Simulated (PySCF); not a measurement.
Positional isomers: quinoline silyl+boryl. Isolated molecules, 0 K electronic values unless said otherwise. One relaxed conformer stands for each flexible species; it need not be the lowest. Strings in code marks are SMILES.

These are PBE-D3(BJ)/def2-TZVP // PBE-D3(BJ)/def2-SVP (PySCF) values and carry that method's errors. Excitations are Tamm–Dancoff values on a coarser integration grid. The basis has no diffuse functions, so Rydberg states are missing or too high.

A: `c1cccc2c1nc(cc2[SiH3])B`
B: `Bc1cc([SiH3])cc2cccnc12`
C: `c1c(c2c(c([SiH3])c1)nccc2)B`
D: `Bc1c([SiH3])ccc2ncccc12`
E: `Bc1cc([SiH3])c2ncccc2c1`
F: `Bc1cc([SiH3])nc2ccccc12`

Question: Pick the species with the lowest LUMO.

Answer: F (-3.67 eV); next is D (-3.52 eV).
